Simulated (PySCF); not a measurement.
Here is a job for PySCF.
```python
from pyscf import gto, scf, solvent

mol = gto.M(
    atom='''
Sb    0.00730000   -0.01090000    0.74510000
H    -0.88780000   -1.05330000   -0.24620000
H    -0.47700000    1.26950000   -0.23690000
H     1.35750000   -0.20530000   -0.26200000
''',
    basis='def2-svp',
    ecp={'Sb': 'def2-svp'},
    charge=-1,
    spin=1,
    verbose=4,
)

mf = scf.UHF(mol)
mf = mf.PCM()
mf.with_solvent.method = 'IEF-PCM'
mf.with_solvent.eps = 35.688
mf.kernel()
```

Q: What does this run give for the Mulliken (on the basis functions themselves) charges in atom order, HOMO energy, <S^2>, nuclear repulsion energy, number of basis functions, total energy?

A: 
```json
{
  "Mulliken (on the basis functions themselves) charges in atom order": "Sb1 -0.18, H2 -0.21, H3 -0.38, H4 -0.23",
  "HOMO energy": "-2.98 eV",
  "<S^2>": "0.762",
  "nuclear_repulsion_energy": "22.2558 Eh",
  "number_of_basis_functions": "41",
  "total_energy": "-240.9649 Eh"
}
```

These values belong to the state on which the SCF converged, which isn't shown to be the lowest.
